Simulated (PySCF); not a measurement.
**HOMO energy and vertical ionisation energy**

ωB97X-D3(BJ)/ma-def2-TZVP single points (PySCF) on relaxed neutral molecules. The ionisation energy is the difference of two SCF energies at the neutral's structure.

```
                                      molecule  −ε(HOMO) / eV  vertical ionisation energy / eV
         hydroquinone, `Oc1ccc(O)cc1` (C6H6O2)           8.11                             7.95
               catechol, `Oc1ccccc1O` (C6H6O2)           8.30                             8.10
                   phenol, `Oc1ccccc1` (C6H6O)           8.72                             8.54
                      furan, `c1ccoc1` (C4H4O)           8.97                             8.91
               cyclopropanol, `OC1CC1` (C3H6O)          10.04                            10.07
           thioacetic acid, `CC(=O)S` (C2H4OS)          10.30                                ?
              ethylene glycol, `OCCO` (C2H6O2)          10.36                            10.49
trimethyl phosphate, `COP(=O)(OC)OC` (C3H9O4P)          11.05                            10.91
```

Problem. Fit a straight line to the complete rows and predict the ionisation energy of thioacetic acid, `CC(=O)S` (C2H4OS).

Solution. IE = -0.661 + 1.062·(−ε) (7 points, rms 0.09 eV, correlation 0.996). At 10.30 this gives 10.28 eV; the calculation itself gave 10.18 eV, so the fit is off by 0.10.

(thioacetic acid) Hardware: 1 thread of Arm Neoverse V2, shared with other jobs. Command: `OMP_NUM_THREADS=1 python redox_run.py task.json out`. Structures, frequencies and single points: 5.2 min.
